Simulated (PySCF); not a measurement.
Computed magnetic data of one metal complex (SC-NEVPT2 in the d shell, PySCF, with spin-orbit coupling):

```
T / K  χT / cm³ K mol⁻¹  μeff / μB
    2             2.890       4.81
    5             2.900       4.82
   10             2.917       4.83
   20             2.951       4.86
   30             2.984       4.88
   50             3.051       4.94
   75             3.134       5.01
  100             3.208       5.07
  150             3.321       5.15
  200             3.395       5.21
  250             3.443       5.25
  300             3.477       5.27
```

Powder magnetisation at 2 K: 1.15 μB at 0.5 T, 1.80 μB at 1 T, 2.23 μB at 2 T, 2.34 μB at 3 T, 2.39 μB at 5 T, 2.41 μB at 7 T.

**Question.** Which of these complexes, all computed at model or optimised geometries, gave the data?
A. [Ni(NH3)6]2+ (d8, octahedral)
B. [Ni(H2O)3]2+ (d8, trigonal planar)
C. [V(CN)6]3- (d2, octahedral)
D. CrF4 (d2, tetrahedral)

**Answer.** B. [Ni(H2O)3]2+ (d8, trigonal planar) has NEVPT2: 2S+1 = 3, 5.27 μB at 300 K, 4.83 μB at 10 K, 2.41 μB at 7 T. The others: [V(CN)6]3- (d2, octahedral) has NEVPT2: 2S+1 = 3, 2.75 μB at 300 K, 1.12 μB at 10 K, 0.52 μB at 7 T; [Ni(NH3)6]2+ (d8, octahedral) has NEVPT2: 2S+1 = 3, 3.14 μB at 300 K, 3.09 μB at 10 K, 2.17 μB at 7 T; CrF4 (d2, tetrahedral) has NEVPT2: 2S+1 = 3, 2.79 μB at 300 K, 2.75 μB at 10 K, 1.92 μB at 7 T.

On [Ni(H2O)3]2+: The geometry is a model, and the complex may not exist in this form. 3A2'' (85 cm⁻¹) lies within 300 cm⁻¹ of 3A1'' at NEVPT2 level, inside the method's error: their order is undecided, and g values and low-temperature moments can hang on it.

Timing: 4 timed runs behind this (inputs of 5 to 25 atoms) took 4.7 to 29 s of wall time each, on one thread of Arm Neoverse N1 or Arm Neoverse V2. The hosts were shared, so the times are rough.
